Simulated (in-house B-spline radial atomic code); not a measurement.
Checks on a self-consistent run for neutral americium, [Rn] (5f5/2)1 (5f7/2)6 7s2. Method: Dirac-Hartree-Fock, average of the jj configuration, Fermi nucleus of rms radius 5.9048 fm. Calculated with a radial B-spline atomic code at the basis-set limit.

| orbital | q | ε (Eh) | <1/r> | <r²> | small-component weight |
| --- | --- | --- | --- | --- | --- |
| 1s1/2 | 2 | -4627.04102 | 129.763 | 0.000239038 | 0.13722 |
| 2s1/2 | 2 | -881.99483 | 33.0578 | 0.0034997 | 0.032571 |
| 2p1/2 | 2 | -850.53090 | 32.9957 | 0.00239866 | 0.032718 |
| 2p3/2 | 4 | -685.18567 | 23.642 | 0.00355682 | 0.027306 |
| 3s1/2 | 2 | -228.15005 | 11.9964 | 0.0226276 | 0.011251 |
| 3p1/2 | 2 | -213.82012 | 11.8961 | 0.0202928 | 0.011204 |
| 3p3/2 | 4 | -175.03668 | 9.4277 | 0.0263409 | 0.0096285 |
| 3d3/2 | 4 | -152.61816 | 9.31114 | 0.0197379 | 0.0094843 |
| 3d5/2 | 6 | -144.97006 | 8.82804 | 0.0213429 | 0.0090927 |
| 4s1/2 | 2 | -60.92236 | 5.13343 | 0.104178 | 0.0041096 |
| 4p1/2 | 2 | -54.35096 | 5.02273 | 0.103614 | 0.0040098 |
| 4p3/2 | 4 | -43.95134 | 4.20248 | 0.129392 | 0.0034457 |
| 4d3/2 | 4 | -33.50323 | 4.01853 | 0.127848 | 0.0032204 |
| 4d5/2 | 6 | -31.60505 | 3.84996 | 0.136036 | 0.0030769 |
| 4f5/2 | 6 | -17.81319 | 3.58135 | 0.12762 | 0.0027112 |
| 4f7/2 | 8 | -17.34252 | 3.52056 | 0.131387 | 0.0026554 |
| 5s1/2 | 2 | -14.23849 | 2.2719 | 0.444771 | 0.0013211 |
| 5p1/2 | 2 | -11.50969 | 2.16421 | 0.479548 | 0.0012306 |
| 5p3/2 | 4 | -9.01859 | 1.85955 | 0.599138 | 0.0010285 |
| 5d3/2 | 4 | -4.85081 | 1.64204 | 0.745884 | 0.00083312 |
| 5d5/2 | 6 | -4.60240 | 1.56913 | 0.805652 | 0.00077682 |
| 5f5/2 | 1 | -0.31678 | 1.03846 | 2.09846 | 0.00037009 |
| 5f7/2 | 6 | -0.31145 | 1.01246 | 2.20835 | 0.00035366 |
| 6s1/2 | 2 | -2.25770 | 0.944424 | 2.22969 | 0.00031242 |
| 6p1/2 | 2 | -1.36322 | 0.838491 | 2.79016 | 0.00025093 |
| 6p3/2 | 4 | -0.96935 | 0.707207 | 3.76446 | 0.00018657 |
| 7s1/2 | 2 | -0.19124 | 0.282308 | 22.098 | 2.6525e-05 |

Electron-electron repulsion V_ee = 10833.4932 hartree.

Problem. What total energy follows from the eigenvalues?

Solution. The eigenvalues count the repulsion twice, so E = Σqε - V_ee = -19648.146 - 10833.493 = -30481.640 hartree; the run printed -30481.640.

Problem. Does the Dirac virial theorem hold?

Solution. For a point nucleus E = -2c²Σq·w, with w the small-component weight. Here Σq·w = 0.81066 and c = 137.0360, so the ratio E/(-2c²Σq·w) is 1.001151; the finite nucleus accounts for the departure from 1.

Problem. What diamagnetic shielding (Lamb formula) and susceptibility (Langevin formula) do the radii give?

Solution. σ = (α²/3)Σq<1/r> = 834.224/(3·137.036²) = 14808 ppm, and χ = -0.79199×10⁻⁶·Σq<r²> = -80.15×10⁻⁶ cm³/mol with Σq<r²> = 101.21 bohr². Both are non-relativistic formulas without the paramagnetism of open shells; for so heavy an element the full relativistic shielding is larger by tens of per cent and can be twice as large.

The run behind this took 3.1 s (wall time) on one thread (processor not recorded).
